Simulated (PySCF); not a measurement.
From one molecule to another.

First species: SnMeEt3, C₇H₁₈Sn.
SMILES: `[CH2]([Sn]([CH3])([CH2]C)[CH2]C)C`

Second species: BFH5PSi.
Bonds: B1–P2, P2–Si3, Si3–F4. Hydrogens: H5, H6 on B1; H7 on P2; H8, H9 on Si3.

Levels: CAM-B3LYP/def2-SVPD for HOMO energy, LUMO energy, HOMO–LUMO gap and static isotropic polarisability; TDDFT CAM-B3LYP/def2-SVPD for lowest singlet excitation; TDA CAM-B3LYP/def2-SVPD for lowest triplet excitation (Tamm–Dancoff). Geometries: PBE0-D3(BJ)/def2-SVP. All species are isolated and taken at one optimised geometry (atoms past krypton carry core potentials, spin–orbit coupling is left out). Electronic properties by PySCF.

The conformers computed, where there is a choice (atom-mapped SMILES and torsion angles):
- `[BH2:1][PH:2][SiH2:3][F:4]`: B1–P2–Si3–F4 -151°

| property | column X | column Y |
| --- | --- | --- |
| HOMO energy | -8.37 eV | -8.92 eV |
| LUMO energy | 0.88 eV | -0.86 eV |
| HOMO–LUMO gap | 9.25 eV | 8.06 eV |
| lowest singlet excitation | 6.63 eV | 5.02 eV |
| lowest triplet excitation (Tamm–Dancoff) | 6.27 eV | 3.61 eV |
| static isotropic polarisability | 127.3 au | 70.5 au |

(1) Which column belongs to which species?

(2) How does each property change from the first species to the second?

Answers

(1) Column X is the first species and column Y the second. The first has 26 atoms and 110 electrons, the second 9 and 48.

(2) HOMO energy -0.55 eV; LUMO energy -1.74 eV; HOMO–LUMO gap -1.19 eV; lowest singlet excitation -1.61 eV; lowest triplet excitation (Tamm–Dancoff) -2.66 eV; static isotropic polarisability -56.8 au.

On the first: In wavenumbers S1 is 53400 cm⁻¹ (1 eV = 8065.54 cm⁻¹). No computed singlet falls in the visible range (750 to 380 nm, 1.65 to 3.26 eV); S1 lies 3.37 eV above its blue end. Atoms past krypton carry effective core potentials; spin–orbit coupling is left out.

On the second: S1 lies 3.04 eV below the HOMO–LUMO gap; its leading configuration is HOMO→LUMO, weight 0.89. The principal polarisabilities are 57.6, 68.2 and 85.8 au; their mean is the isotropic value.

Of two timed runs behind this (TDDFT CAM-B3LYP/def2-SVPD; inputs of 9 to 26 atoms), the shorter took 58 s of wall time and the longer 6.3 min, on one thread of Arm Neoverse N1 or Intel Xeon at 2.5 GHz. The hosts were shared with other jobs, which can slow a run.
